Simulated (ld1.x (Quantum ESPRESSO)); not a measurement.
**Pseudopotential generation for bismuth (Bi): ultrasoft, LDA (PZ), scalar-relativistic.**

ld1.x (Quantum ESPRESSO) 7.5 was run on this input:

```
&input
   title='Bi', zed=83., rel=1, dft='PZ', iswitch=3,
   config='[Xe] 4f14 5d10 6s2 6p3',
   nld=2, rlderiv=3.05, eminld=-3.0, emaxld=5.0, deld=0.02
 /
 &inputp
   pseudotype=3, tm=.true., lloc=-2, rcloc=2.15,
   nlcc=.false.,
   file_pseudopw='Bi.UPF', file_wfcaegen='ae.wfc', file_wfcncgen='nc.wfc', file_beta='beta', file_chi='chi', file_wfcusgen='us.wfc'
 /
4
6S  1  0   2.00   0.00  1.30  1.45  0.0
6S  1  0   0.00   1.50  1.30  1.45  0.0
6P  2  1   3.00   0.00  2.15  2.80  0.0
6P  2  1   0.00   2.20  2.15  2.80  0.0
 &test
   configts(1)='6s2 6p3'
 /
```

Command:

```bash
ld1.x < Bi.in > Bi.out
```

Output (shortened: banner, matrices, multipoles, cross overlaps and the repeated all-electron block are left out):

```
[... start of the log left out ...]
       Zero norm: self consistency problem; state:  2 (l=  1, j=0.0)
       Zero norm: self consistency problem; state:  1 (l=  0, j=0.0)
       Zero norm: self consistency problem; state:  2 (l=  1, j=0.0)
       Zero norm: self consistency problem; state:  1 (l=  0, j=0.0)
       Zero norm: self consistency problem; state:  2 (l=  1, j=0.0)
       Zero norm: self consistency problem; state:  1 (l=  0, j=0.0)
       Zero norm: self consistency problem; state:  2 (l=  1, j=0.0)
       Zero norm: self consistency problem; state:  1 (l=  0, j=0.0)
       Zero norm: self consistency problem; state:  2 (l=  1, j=0.0)
       Zero norm: self consistency problem; state:  1 (l=  0, j=0.0)
       Zero norm: self consistency problem; state:  2 (l=  1, j=0.0)
       Zero norm: self consistency problem; state:  1 (l=  0, j=0.0)
       Zero norm: self consistency problem; state:  2 (l=  1, j=0.0)
       Zero norm: self consistency problem; state:  1 (l=  0, j=0.0)
       Zero norm: self consistency problem; state:  2 (l=  1, j=0.0)
       Zero norm: self consistency problem; state:  1 (l=  0, j=0.0)
       Zero norm: self consistency problem; state:  2 (l=  1, j=0.0)
       Zero norm: self consistency problem; state:  1 (l=  0, j=0.0)
       Zero norm: self consistency problem; state:  2 (l=  1, j=0.0)
       Zero norm: self consistency problem; state:  1 (l=  0, j=0.0)
       Zero norm: self consistency problem; state:  2 (l=  1, j=0.0)
       Zero norm: self consistency problem; state:  1 (l=  0, j=0.0)
       Zero norm: self consistency problem; state:  2 (l=  1, j=0.0)
       Zero norm: self consistency problem; state:  1 (l=  0, j=0.0)
       Zero norm: self consistency problem; state:  2 (l=  1, j=0.0)
       Zero norm: self consistency problem; state:  1 (l=  0, j=0.0)
       Zero norm: self consistency problem; state:  2 (l=  1, j=0.0)
       Zero norm: self consistency problem; state:  1 (l=  0, j=0.0)
       Zero norm: self consistency problem; state:  2 (l=  1, j=0.0)

 %%%%%%%%%%%%%%%%%%%%%%%%%%%%%%%%%%%%%%%%%%%%%%%%%%%%%%%%%%%%%%%%%%%%%%%%%%%%%%
     Error in routine run_pseudo (1):
     Errors in PS-KS equation
 %%%%%%%%%%%%%%%%%%%%%%%%%%%%%%%%%%%%%%%%%%%%%%%%%%%%%%%%%%%%%%%%%%%%%%%%%%%%%%

     stopping ...
```

The run stopped because the pseudo-atom solver did not find the valence states with the expected number of nodes, which is the usual sign of a ghost state.

The run took about 1.6 s on one core of a shared server CPU.
